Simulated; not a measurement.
Input:

Input:
```yaml
crystal:
  periodic: [false, false, false]
  atoms:
    - {symbol: O, position_ang: [-0.00000000, -0.00000000, -1.13481261]}
    - {symbol: C, position_ang: [0.00000000, 0.00000000, 0.04054995]}
    - {symbol: N, position_ang: [0.00000000, 0.00000000, 1.26217160]}
basis:
  gaussian:
    orbitals: def2-TZVP
hamiltonian:
  xc: {name: r2SCAN}
magnetization: {spin_polarized: true, initial_magnetization: 1}
relax: {f_tol: 0.003, max_steps: 100}
```

**Question.** Predict the final energy.

**Answer.** -167.99046 Eh (r2SCAN/def2-TZVP). The basis has 93 functions.
